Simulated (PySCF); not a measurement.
Structure problem from calculated spectra and properties.

Elements present: C, H and N. Monoisotopic mass: 104.0374 u.

- UV, first state: lowest singlet excitation: 4.50 eV (276 nm, f = 0.001) [TDDFT PBE0/def2-SVPD]
- Dipole: 3.97 D [PBE0/def2-SVPD]
- 13C NMR: chemical shifts (computed TMS as zero) by class: 160.6 (1 C), 158.2 (1 C), 147.2 (1 C), 128.2 (1 C), 122.7 (1 C), 114.2 (1 C) ppm [GIAO PBE0/pcSseg-1]
- Rotational structure: rotational constants A, B, C: 5.913, 1.596, 1.257 GHz [GFN2-xTB]
- UV, strongest line: among the 8 lowest singlet transitions: S6 at 6.78 eV (183 nm, f = 0.287) [TDDFT PBE0/def2-SVPD]
- Polarisability: 77.7 au [PBE0/def2-SVPD]

The electronic properties come from PySCF, for the isolated species, density fitting. Levels stand in brackets. Isolated species at its GFN2-xTB geometry, gas phase. NMR classes are plain means over equivalent atoms (diastereotopic ones count apart unless rotation or inversion swaps them), as if these changed places fast.

Question: Which formula fits the mass and the elements?

Answer: C6H4N2 (calculated 104.0374). No other formula that holds each of these elements comes within 0.0003 u with a fitting electron parity and a possible valence count.

Question: Give a SMILES that accounts for the data.

Answer: Numbering: `[N:1]#[C:2][c:3]1[cH:4][cH:5][cH:6][n:7][cH:8]1`. Its formula, C6H4N2, gives 6 degrees of unsaturation: 1 ring and 5 π bonds in the structure found (Kekulé form). 6 carbons fall into 6 classes; from least to most shielded: aromatic CH next to a ring nitrogen [C8] (160.6 ppm), aromatic CH next to a ring nitrogen [C6] (158.2 ppm), aromatic CH carbon [C4] (147.2 ppm), aromatic CH carbon [C5] (128.2 ppm), nitrile carbon [C2] (122.7 ppm), substituted aromatic carbon [C3] (114.2 ppm). S1 is mainly HOMO→LUMO (weight 0.99); the largest Löwdin shares of the orbital it empties are 0.58 on the pyridine-type nitrogen, 0.11 on an aromatic CH next to a ring nitrogen, 0.10 on an aromatic CH next to a ring nitrogen and 0.05 on an aromatic CH carbon, of the orbital it fills 0.20 on an aromatic CH next to a ring nitrogen, 0.16 on an aromatic CH carbon, 0.16 on the substituted aromatic carbon and 0.11 on the nitrile nitrogen. The optimised geometry has point group Cs and is an asymmetric top. Structure: `N#CC1=CC=CN=C1` (3-cyanopyridine). Computed isomers that give other values at the same levels: `N#Cc1ccccn1` (13C chemical shifts (computed TMS as zero) by class: 156.2 (1 C), 142.5 (1 C), 140.0 (1 C), 137.0 (1 C), 130.8 (1 C), 123.0 (1 C) ppm); `C=C1CC1(C#N)C#N` (13C chemical shifts (computed TMS as zero) by class: 135.6 (1 C), 119.9 (2 C), 117.2 (1 C), 23.5 (1 C), 0.7 (1 C) ppm); `C=C/C(C#N)=C\C#N` (lowest singlet excitation: 4.71 eV (264 nm, f = 0.489)). The assignments are read from this structure; whether some other isomer fits the data as well wasn't checked.

Wall time of the runs with 12 atoms in the input: PBE0/pcSseg-1 NMR shielding (3 runs), 15 to 17 s each; TDDFT PBE0/def2-SVPD (2 runs), 26 to 33 s each. They ran on one thread of Arm Neoverse V1 or Intel Xeon Platinum 8488C (where recorded). The times give a sense of scale, and aren't a controlled comparison. Some hosts were shared with other jobs.
